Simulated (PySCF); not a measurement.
## Calculated NMR data

Computed data (PySCF 2.14): PBE0/pcSseg-1 with gauge-including orbitals, coordinates at the GFN2-xTB level. Relativity neglected, gas phase, one conformer, averaged over atoms made equivalent by symmetry, fast rotation or ring inversion.

Scale: TMS for 1H and 13C (reference shieldings calculated alike). Splittings of carbon signals by F and P are missing where no couplings were computed. Where no couplings were computed, multiplicities follow the n + 1 count of equivalent neighbours, and m marks all less simple cases (inequivalent or close neighbours, rings, F or P nearby). Shifts are as computed. Against solution values, carbons near 30 ppm lie about +3 ppm off and those near 130 ppm about +5 ppm; carbons on Cl a further +6 ppm. Of 1309 compounds with measured shifts, 239 miss one by over three times the rms of a fit or turn the order of signals round; such compounds aren't used in these exercises. Carbons bonded to Cl come out too deshielded. OH and NH positions are gas-phase values without hydrogen bonding to other molecules.

Compound 1 (C₄H₈N₂O₂Si₂). 1H NMR (500 MHz, computed): δ 7.47 (m, 1H), 7.03 (m, 1H), 6.33 (m, 1H), 5.60 (s, 2H), 5.30 (s, 3H). 13C{1H} NMR (computed): δ 182.8 (C), 172.1 (C), 137.4 (CH2), 127.3 (CH). Structure: SMILES C1(C=C)=NC([SiH2]O[SiH3])=NO1.

Compound 2 (C₆H₈ClFSi). 1H NMR (500 MHz, computed): δ 6.44 (m, 1H), 6.16 (br s, 1H), 5.70 (br s, 1H), 4.66 (m, 1H), 4.36 (m, 1H), 3.78 (m, 1H), 3.09 (m, 1H), 2.98 (m, 1H). 13C{1H} NMR (computed): δ 171.7 (C), 139.0 (C), 136.6 (CH2), 120.5 (CH), 43.8 (CH), 39.2 (CH2). Structure: `InChI=1S/C6H8ClFSi/c1-4-2-5(8)3-6(7)9-4/h2,6H,1,3,9H2/t6-/m1/s1`.

Compound 3 (C₆H₉F₂NSi). 1H NMR (500 MHz, computed): δ 5.43 (m, 1H), 5.12 (m, 1H), 4.95 (m, 1H), 4.92 (m, 1H), 3.73 (m, 1H), 3.10 (m, 1H), 3.02 (m, 1H), 1.57 (d, 1H), 0.04 (br s, 1H). 13C{1H} NMR (computed): δ 93.4 (CH), 85.1 (C), 85.0 (CH), 80.4 (CH), 43.3 (CH2), 35.8 (CH). Structure: `C#C[C@@H]1CN[SiH2][C@H](F)[C@H]1F`.

Compound 4 (C₆H₈ClFSi). 1H NMR (500 MHz, computed): δ 7.00 (m, 1H), 5.49 (m, 1H), 5.36 (m, 1H), 4.51 (m, 1H), 4.51 (m, 1H), 3.38 (m, 1H), 2.90 (m, 1H), 2.71 (m, 1H). 13C{1H} NMR (computed): δ 175.5 (C), 147.8 (C), 137.6 (CH), 126.1 (CH2), 46.5 (CH2), 45.2 (CH). Structure: SMILES C=C1C=C(F)[SiH2][C@H](Cl)C1.

Time and hardware: 4 timed runs behind this (PBE0/pcSseg-1 NMR shielding; inputs of 17 to 19 atoms) took 72 s to 1.8 min of wall time each, on one thread of Arm Neoverse N1. The hosts were shared with other jobs, which can slow a run.
